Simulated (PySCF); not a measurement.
CH₅AlClN (SMILES C[NH][AlH][Cl]), singlet, at a GFN2-xTB geometry (such geometries of metal compounds can be far from the true shape).

PySCF was given this input:
```python
from pyscf import gto, scf, cc

mol = gto.Mole()
mol.atom = '''
    Al    0.48135488   -0.09296804    0.19740626
    Cl   -0.41146486    0.29270915    1.96914994
    H     1.96551953   -0.44274904    0.17312218
    N    -0.35861558   -0.05314847   -1.37433517
    C     0.23627650   -0.32253180   -2.67921928
    H    -1.34564708    0.16789078   -1.47428118
    H     0.16094898    0.54518124   -3.34120768
    H    -0.24180263   -1.17566085   -3.16956605
    H     1.29092031   -0.55490309   -2.53423579
'''
mol.basis = 'cc-pvdz'
mol.verbose = 4
mol.max_memory = 1800
mol.build()

mf = scf.RHF(mol)
mf.kernel()

mycc = cc.CCSD(mf, frozen=12)
mycc.kernel()
print('E(CCSD) = %.10f' % mycc.e_tot)
```

What does this run give for the total energy, coupled-cluster correlation energy (without the perturbative part), SCF-reference Mulliken (on the basis functions themselves) charges in atom order?


- total energy: -797.303491 Ha
- coupled-cluster correlation energy (without the perturbative part): -0.5583 Eh
- SCF-reference Mulliken (on the basis functions themselves) charges in atom order: Al1 0.75, Cl2 -0.29, H3 -0.18, N4 -0.61, C5 0.14, H6 0.12, H7 0.03, H8 0.03, H9 0.03
